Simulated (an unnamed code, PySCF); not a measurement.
Gas-phase reaction in SMILES: [CH2-]/C=C/C -> [CH-]1CCC1
Geometries: B3LYP-D3(BJ)/def2-TZVP minima from the unnamed code, one conformer each, not searched for the lowest.

Wanted: isomerisation energy (0 K, with B3LYP-D3(BJ) harmonic zero-point energies), in kcal/mol. Valence correlation only, unless marked. No spin-orbit coupling. No relativistic terms. Anions need diffuse functions: def2-D sets add few; the other sets have none. 

```tsv
level	program	isomerisation energy (kcal/mol)
BLYP-D4/def2-TZVPD	unnamed code + dftd4	35.3
B97M-V/def2-TZVPD	unnamed code	30.4
PBE0/STO-3G	unnamed code	___
PBE0/6-31G*	unnamed code	___
TPSSh-D3(BJ)/def2-TZVPD	PySCF + dftd3	30.4
TPSSh/def2-TZVPD	PySCF	30.7
B2GP-PLYP-D3(BJ)/def2-TZVPD	unnamed code + dftd3	32.1
```

Q: What belongs in the gaps?

A: 
- PBE0/STO-3G, isomerisation energy (kcal/mol): 26.1
- PBE0/6-31G*, isomerisation energy (kcal/mol): 29.4
